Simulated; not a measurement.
**Energy profile**

The step: CH₃NOSi ([N][C][SiH2][OH]) + H → CH₄NOSi ([N][CH][SiH2][OH]); bonds formed: H1–C4 (atoms numbered as in the saddle structure below).

```xyz
8
angstrom
H -0.5788 -1.1771 -1.5352
Si 0.5364 0.4540 0.1200
O 1.0944 -0.9139 0.8121
C -1.2300 0.2311 -0.4334
N -2.3793 0.3045 -0.5782
H 0.5041 1.5995 1.0595
H 1.3535 0.7190 -1.0759
H 0.6997 -1.2171 1.6311
```

Electronic energies by CCSD(T) at an estimated basis limit (MP2 extrapolated from triple and quadruple zeta, plus CCSD(T) − MP2 in triple zeta), on PBE0-D4/def2-TZVP structures; CH₄NOSi, doublet; no counterpoise correction; spin–orbit coupling, which lowers free halogen atoms and radicals such as OH and SH, is left out. Computed with an electronic-structure code (basis: def2-TZVPP and def2-QZVPP); correlated methods freeze the cores; orbitals are unrestricted. Extrapolation: Hartree–Fock as exp(−7.88 √X), correlation as X^−2.97.

Task: Give the profile in eV, counted from the separated reactants. (To be estimated.)

Result: Computed:
| point | eV |
| --- | --- |
| separated: H (H1; doublet) + CH₃NOSi (linked as [N][C][SiH2][OH]; Si2, O3, C4, N5, H6, H7, H8; singlet) | 0.000 |
| start structure | -0.012 |
| saddle | 0.227 |
| end structure | -1.003 |

The T1 diagnostic stays at or below 0.033. ⟨S²⟩ of the unrestricted Hartree–Fock references: 0.75 to 0.93 (a pure state has 0.75). The unrestricted reference is spin-contaminated, which hurts MP2 most.

For scale, one of the runs: CCSD(T)/def2-TZVPP, 191 basis functions, launched by `dft run in.yaml --threads 4 --pin off --events-out ev --progress --plain --max-ram 9574MiB`. Time: 2.3 min of wall clock on 4 CPU threads of an Arm Neoverse V1; the host was shared. Peak host memory: 5.5 GiB.
